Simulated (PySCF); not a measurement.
All values below come from PBE-D3(BJ)/def2-TZVP // B3LYP-D3(BJ)/def2-TZVP in PySCF. Isolated molecules, 0 K electronic values unless said otherwise. One relaxed conformer stands for a flexible species; it need not be the lowest. 

Reference species (SMILES): `CC(CC)C` (C–C–C–C torsion 63°) (neutral, multiplicity 1).

```json
{
  "HOMO–LUMO gap": "7.84 eV",
  "HOMO": "-7.43 eV"
}
```

Changed species: `CC(C)(C)C`.

Q: What does the change do to the HOMO–LUMO gap and HOMO?

A: the HOMO–LUMO gap hardly moves; the HOMO decreases by 0.20 eV, to -7.63 eV.
